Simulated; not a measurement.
Coupled-cluster diagnostics for n-GeGeSiSiH10 (Si2Ge2H10).

Geometry of the singlet (PBE-D4/def2-SVP):

| atom | x (Å) | y (Å) | z (Å) |
| --- | --- | --- | --- |
| Ge1 | -1.1984 | 1.8623 | -0.9817 |
| Ge2 | 0.3422 | 1.3744 | 0.8459 |
| Si3 | 1.4720 | -0.6925 | 0.4051 |
| Si4 | -0.1249 | -2.3842 | 0.0603 |
| H5 | -2.3143 | 0.7844 | -1.0309 |
| H6 | -1.8607 | 3.2545 | -0.8020 |
| H7 | -0.4410 | 1.8443 | -2.3362 |
| H8 | 1.3580 | 2.5407 | 1.0069 |
| H9 | -0.4599 | 1.2567 | 2.1729 |
| H10 | 2.3126 | -0.5309 | -0.8365 |
| H11 | 2.3839 | -1.0612 | 1.5483 |
| H12 | -0.9713 | -2.0363 | -1.1360 |
| H13 | 0.5256 | -3.7207 | -0.1800 |
| H14 | -1.0239 | -2.4915 | 1.2638 |

Correlated methods freeze 28 core orbitals; core or outer-core shells of Ge are correlated, in sets that lack core-valence functions. Another isomer (singlet) lies 0.11 eV lower at PBE0-D4/def2-TZVP; other spin states weren't run for this one.

Q: Estimate the CCSD(T) correlation energy, the shares of MP2 and (T), T1 and the reference's ⟨S²⟩ for: charge 0, singlet, own geometry in def2-SVP; and the rough time on 4 threads of Intel Xeon on a shared host.

A: 
```tsv
state	basis	correlation (eV)	MP2 share (%)	(T) share (%)	T1	⟨S²⟩ (pure)	wall time
charge 0, singlet, own geometry	def2-SVP	-20.747	89.0	2.8	0.011	0.00 (0.00)	16 s
```
Customary marks for T1 are 0.02 (closed shells), 0.045 (open shells) and about 0.05 (3d metals). T1 stays under 0.02 throughout.
